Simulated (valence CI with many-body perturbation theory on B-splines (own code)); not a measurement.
# Rf⁷³⁺: key properties

Computed by valence CI with perturbative core correlation (CI+MBPT): three valence electrons over a frozen Dirac-Fock core [Ar] 3d10, radial functions for each j: 11 s, 11 p, 9 d, 7 f, 5 g, 2 h, 1 i, with the one-electron correlation potential Σ1, the two-electron term Σ2, the three-electron term Σ3, Breit, model QED; selected CI, second order for the rest (own B-spline code, finite nucleus).

No measured spectrum was set against this ion. As an estimate, large intervals hold to a few tenths of a per cent, small ones and those within an open d or f shell to about a per cent.

Levels are named by their leading jj configuration (3d3/2^4 stands for four electrons in 3d with j = 3/2), which in mixed levels can hold well under half, so a name can repeat and another be missing.

Rates and lifetimes use the calculated energies. Strong lines usually hold to 10 to 20 %, long lifetimes can be off by a factor of two.

Task: What is the ground level?

Result: (4s^2 4p1/2) J=1/2, composition 100 % 4s2.4p 2P°, g = 0.648.

Task: Where does the other parity begin?

Result: At (4s 4p1/2^2) J=1/2, 186.2 eV.

Task: What are the static dipole polarisabilities of the lowest levels?

Result: (4s^2 4p1/2) J=1/2 0.00420 bohr³, of which the core gives 0.000385.

Task: Name the longest-lived excited levels whose lifetime is computed, and their main decay.

Result: (4s 4p3/2 4d5/2) J=9/2 at 1790.8 eV lives 600 ps, mostly by M1 to (4s 4p1/2 4d5/2) J=7/2; (4s^2 4p3/2) J=3/2 at 625.2 eV lives 315 ps, mostly by E1 to (4s 4p1/2^2) J=1/2.

Task: Among levels below 2040.4 eV, which E1 lines absorb most strongly from the ground level?

Result: to (4s^2 4d3/2) J=3/2 at 1.376 nm, f = 1.14; to (4s 4p1/2 4p3/2) J=3/2 at 1.511 nm, f = 0.596; to (4s 4p1/2 4p3/2) J=1/2 at 1.506 nm, f = 0.519.

Task: What is the ionisation energy?

Result: 6204.8 eV; NIST lists 6200 ± 90 eV (theoretical).

Task: How well does LS coupling describe the low levels?

Result: Among the lowest 20 levels the leading LS term, summed over configurations, holds 64 % on average. For single configurations the figures are 64 % in LS and 98 % in jj coupling. Terms mix most in the J = 3/2 level at 1089.0 eV, where the leading one holds 33 %.

Cost: the calculation behind this took 3.2 min (wall time) on one thread of Intel Xeon Platinum 8488C (Sapphire Rapids). The host was shared with other jobs.
